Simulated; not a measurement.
Input file for `C=C(F)C(F)(F)F`:

```yaml
crystal:
  periodic: [false, false, false]
  atoms:
    - {symbol: C, position_ang: [0.141305, -0.942201, 1.073554]}
    - {symbol: C, position_ang: [-0.034726, -0.525719, -0.161710]}
    - {symbol: F, position_ang: [-0.225812, -1.353075, -1.185970]}
    - {symbol: C, position_ang: [-0.050548, 0.909313, -0.615218]}
    - {symbol: F, position_ang: [-1.218918, 1.216757, -1.184153]}
    - {symbol: F, position_ang: [0.143315, 1.739740, 0.407554]}
    - {symbol: F, position_ang: [0.905636, 1.134050, -1.519845]}
    - {symbol: H, position_ang: [0.136090, -1.999382, 1.301995]}
    - {symbol: H, position_ang: [0.292156, -0.225684, 1.866793]}
basis:
  gaussian: {orbitals: def2-TZVPP}
correlation: {method: ccsd_t}
output: {orbitals: {seedname: orbitals}}
```

```sh
$ dft run in.yaml --threads 4 --pin off --events-out ev --progress --plain
```

Log, shortened:

```
Functional definition: HF
1593 factors; integrals over basis functions are off by at most 9.8e-4 eV
mean field evaluation 1: about -13946.8790 eV, gradient 5.0e1 eV
mean field evaluation 2: about -13947.1658 eV, gradient 5.0e1 eV
mean field evaluation 4: about -13951.9091 eV, gradient 4.4e0 eV
mean field evaluation 8: about -13951.9841 eV, gradient 3.3e-1 eV
mean field evaluation 16: about -13951.9848 eV, gradient 1.4e-6 eV
mean field -13951.98479394 eV, -512.7259841824 hartree, gradient 1.4e-6 eV, S^2 0.000000; 0 other end points of the search recorded, 0 dependent functions left out
7 core orbitals not correlated: weight in the atoms' cores, before any rotation towards them, 1.000 or more for the frozen orbitals, at most 0.000 for the correlated occupied ones
reference -13951.98479394 eV, -512.7259841824 hartree; 21, 21 occupied and 217, 217 virtual orbitals, 1593 factors
second order -39.63028533 eV of doubles, -0.00000000 eV of singles
cycle   1  -39.09508004 eV  change    5.4e-1 eV  update   1.3e-1
cycle   2  -39.90868127 eV  change   -8.1e-1 eV  update   3.8e-2
cycle   3  -40.10212770 eV  change   -1.9e-1 eV  update   1.9e-2
cycle   4  -40.07987096 eV  change    2.2e-2 eV  update   4.3e-3
cycle   5  -40.07566442 eV  change    4.2e-3 eV  update   2.0e-3
cycle   6  -40.07796655 eV  change   -2.3e-3 eV  update   5.8e-4
cycle   7  -40.07794368 eV  change    2.3e-5 eV  update   2.3e-4
cycle   8  -40.07772794 eV  change    2.2e-4 eV  update   7.6e-5
cycle   9  -40.07773499 eV  change   -7.0e-6 eV  update   3.1e-5
perturbative correction -1.40885170 eV, -0.0517743449 hartree
Total energy: -13993.47138063 eV, -514.2505881224 hartree
```

It took 3.3 min on 4 threads of a server CPU on a shared host, with 6 GiB of host memory at the peak.

Correlation energy per correlated electron: -0.988 eV. T1 diagnostic: 0.0123.
